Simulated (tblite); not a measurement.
Compound: C6H11FSSi.
Geometry (GFN2-xTB, Å), atoms numbered from 1 in this order:
```xyz
20
C6H11FSSi angstrom
C     -2.2156    0.8733    1.0182
C     -1.5884    0.3797   -0.2598
C     -1.6108   -1.0795   -0.5838
F     -2.1995   -1.9366    0.2959
C     -0.3065   -0.4317   -0.2323
Si     1.0828   -0.2097   -1.5030
C      2.5225   -0.1060   -0.2594
C      1.9171    0.2132    1.1011
S      0.4414   -0.8237    1.3723
H     -2.1088    0.1262    1.8008
H     -1.7347    1.7938    1.3451
H     -3.2753    1.0684    0.8649
H     -1.7015    1.0553   -1.1020
H     -1.7853   -1.4273   -1.5967
H      0.8705    1.0428   -2.2341
H      1.1809   -1.3646   -2.3929
H      3.2670    0.6455   -0.5185
H      3.0392   -1.0647   -0.2025
H      1.6033    1.2561    1.1584
H      2.5965   -0.0001    1.9253
```

Method: GFN2-xTB as coded in tblite; computed harmonic values from a numerical Hessian at the method's own geometry, unscaled. The method is semi-empirical: single wavenumbers can be off by several per cent or more. Modes of hydrogen on silicon can be 10 to 20 % off. One conformer, not necessarily the lowest.

Harmonic wavenumbers (cm⁻¹): 42.2, 106.5, 131.0, 158.7, 171.5, 197.8, 223.5, 265.9, 372.9, 402.9, 450.8, 488.8, 507.9, 540.7, 566.3, 657.9, 687.7, 710.2, 760.7, 790.8, 833.8, 864.2, 872.4, 905.7, 994.3, 1029.3, 1032.8, 1075.4, 1083.6, 1087.7, 1122.6, 1131.1, 1147.8, 1239.7, 1249.7, 1267.6, 1290.4, 1410.1, 1421.0, 1454.1, 1469.1, 1483.3, 1487.5, 2255.6, 2293.8, 2967.6, 2987.2, 2997.9, 3003.4, 3007.8, 3017.1, 3018.0, 3027.2, 3051.3.

A = 1812, B = 935.4, C = 818.5 MHz; mass 162.033 u (most abundant isotopes); point group C1, symmetry number 1.

Zero-point energy?

½Σν̃ = 33407 cm⁻¹ = 399.64 kJ/mol.

What is S at 298.15 K and 1 bar for an ideal gas of classical rigid rotors and harmonic oscillators?

Translation 172.31, rotation 124.80, vibration 126.48: S = 423.6 J/(mol K).

And Cp and H(298.15 K) − H(0)?

Cp = 176.30 J/(mol K), of which vibrations give 143.05 (their classical limit is 54 R = 449.0); H(298.15 K) − H(0) = 30.61 kJ/mol without the zero-point energy, 20.69 from vibrations.

What must be added to the electronic energy to get the Gibbs energy at 298.15 K and 1 bar?

ZPE + [H(298.15 K) − H(0)] − T·S = 399.64 + 30.61 − 126.29 = 303.96 kJ/mol.

Blend soft modes into free rotors: weight 1/[1 + (100 cm⁻¹/ν̃)⁴] for the oscillator and the rest for a rotor with moment μB/(μ + B), μ = h/(8π²ν), B = 10⁻⁴⁴ kg m². What vibrational entropy results?

119.23 J/(mol K) in place of 126.48, which changes −T·S at 298.15 K by +2.16 kJ/mol.

Which modes carry the vibrational entropy at 298.15 K?

42.2 cm⁻¹: 21.56; 106.5 cm⁻¹: 13.94; 131.0 cm⁻¹: 12.26; 158.7 cm⁻¹: 10.73; 171.5 cm⁻¹: 10.12; 197.8 cm⁻¹: 9.01 J/(mol K); the other 48 give 48.85 together.

Hindered rotation and anharmonicity are outside this model. Other conformers, if any are populated, would add a mixing term that is left out. The structure is chiral; the term R ln 2 for an equal mix with its mirror image is left out.

The run took 1.6 s of wall time on Arm Neoverse N1, one thread, no GPU (shared host). The figure is for the frequency step alone.
